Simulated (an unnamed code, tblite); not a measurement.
Spin states of [Mn(C5H4Me)2]+ (C₁₂H₁₄Mn⁺), formally d⁴, each relaxed with PBE-D4/def2-SVP in the unnamed code. Electronic energies in the gas phase.

The xTB rows come from tblite. B3LYP takes the VWN-RPA correlation. Correlated methods freeze 17 core orbitals; core or outer-core shells of Mn are correlated, in sets that lack core-valence functions. Single mean-field runs in def2-TZVP are fitted with def2-universal-jkfit.

Triplet geometry (C2h within 0.1 Å):

Cartesian coordinates in Å:
```
Mn -0.002 0.002 0.003
C 0.788 -1.474 1.446
C 0.079 -2.626 2.079
C 1.514 -1.495 0.206
C 2.075 -0.190 -0.029
C 1.668 0.661 1.062
C 0.863 -0.133 1.954
H -0.775 -2.300 2.703
H 0.791 -3.156 2.750
H -0.274 -3.362 1.332
H 1.616 -2.366 -0.455
H 2.706 0.099 -0.879
H 1.933 1.718 1.197
H 0.377 0.227 2.872
C -0.786 1.473 -1.448
C -0.074 2.618 -2.088
C -0.868 0.129 -1.950
C -1.675 -0.658 -1.053
C -2.077 0.200 0.035
C -1.511 1.502 -0.207
H 0.269 3.364 -1.346
H -0.780 3.138 -2.773
H 0.788 2.286 -2.698
H -0.384 -0.237 -2.866
H -1.944 -1.714 -1.183
H -2.709 -0.083 0.887
H -1.609 2.377 0.450
```

Quintet geometry:

| atom | x (Å) | y (Å) | z (Å) |
| --- | --- | --- | --- |
| Mn1 | 0.001 | -0.004 | 0.002 |
| C2 | 0.673 | -0.992 | -1.940 |
| C3 | -0.077 | -2.045 | -2.690 |
| C4 | 0.611 | 0.433 | -2.176 |
| C5 | 1.514 | 1.066 | -1.284 |
| C6 | 2.200 | 0.033 | -0.524 |
| C7 | 1.704 | -1.224 | -0.946 |
| H8 | -0.221 | -2.964 | -2.090 |
| H9 | 0.507 | -2.336 | -3.591 |
| H10 | -1.061 | -1.685 | -3.045 |
| H11 | -0.056 | 0.931 | -2.891 |
| H12 | 1.695 | 2.146 | -1.201 |
| H13 | 2.980 | 0.206 | 0.229 |
| H14 | 2.013 | -2.208 | -0.570 |
| C15 | -0.674 | 0.994 | 1.938 |
| C16 | 0.073 | 2.054 | 2.683 |
| C17 | -1.706 | 1.218 | 0.944 |
| C18 | -2.198 | -0.043 | 0.528 |
| C19 | -1.509 | -1.069 | 1.294 |
| C20 | -0.608 | -0.429 | 2.181 |
| H21 | 1.055 | 1.696 | 3.046 |
| H22 | -0.516 | 2.352 | 3.578 |
| H23 | 0.221 | 2.967 | 2.075 |
| H24 | -2.017 | 2.199 | 0.562 |
| H25 | -2.978 | -0.222 | -0.224 |
| H26 | -1.688 | -2.151 | 1.216 |
| H27 | 0.061 | -0.922 | 2.899 |

Run but left out: HF/STO-3G, HF/def2-TZVP, MP2/def2-TZVP (triplet: ⟨S²⟩ 2.40 to 2.64, where a pure state has 2.00).

The singlet was relaxed too but is left out (at the level of its geometry, an occupied level 0.19 eV above an empty one); at PBE0-D4/def2-TZVP it lies 1.86 eV above the lowest shown.

| level | quintet − triplet (kJ/mol) | lowest of these | remarks |
| --- | --- | --- | --- |
| GFN1-xTB | 185.7 | triplet | – |
| GFN2-xTB | 133.6 | triplet | – |
| LDA (SPW92)/def2-TZVP | 132.8 | triplet | – |
| PBE-D4/def2-TZVP | 97.7 | triplet | – |
| r2SCAN-D4/def2-TZVP | 56.8 | triplet | spin-contaminated (⟨S²⟩ 6.19) (quintet) |
| B3LYP-D4/def2-TZVP | 30.1 | triplet | spin-contaminated (⟨S²⟩ 6.20) (quintet) |
| PBE0-D4/def2-TZVP | 21.1 | triplet | spin-contaminated (⟨S²⟩ 6.26) (quintet) |
| ωB97M-V/def2-TZVP | 25.7 | triplet | spin-contaminated (⟨S²⟩ 6.24) (quintet) |
| RPA@PBE/def2-TZVP | 48.6 | triplet | – |

| state | donor atoms | mean metal–ligand distance (Å) | range (Å) | Mulliken spin on the metal (PBE0) |
| --- | --- | --- | --- | --- |
| triplet | 10 | 2.132 | 2.08–2.21 | 2.48 |
| quintet | 10 | 2.280 | 2.25–2.30 | 4.35 |

⟨S²⟩ at PBE0-D4/def2-TZVP: triplet 2.09 (pure 2.00), quintet 6.26 (pure 6.00).

Change of the quintet − triplet gap on mixing in exact exchange, in kJ/mol: PBE to PBE0 (25 % exact exchange) -76.5.

The xTB methods have no spin-polarisation term.

Time and hardware: timed runs behind this (inputs of 27 atoms), on AMD EPYC 7R13, plus one NVIDIA H100 GPU. Of these: PBE-D4/def2-TZVP single point in the unnamed code (2 runs), 5.5 to 8.5 s each on one NVIDIA H100 GPU, with 2 threads; B3LYP-D4/def2-TZVP single point in the unnamed code (2 runs), 4.8 to 11 s each on one NVIDIA H100 GPU, with 2 threads; r2SCAN-D4/def2-TZVP single point in the unnamed code (2 runs), 6 to 12 s each on one NVIDIA H100 GPU, with 2 threads; wB97M-V/def2-TZVP single point in the unnamed code (2 runs), 16 to 19 s each on one NVIDIA H100 GPU, with 2 threads; PBE-D4/def2-SVP relaxation in the unnamed code (2 runs), 22 to 30 s each on one NVIDIA H100 GPU, with 2 threads. The hosts and some GPUs were shared, and the unnamed code was a development build.
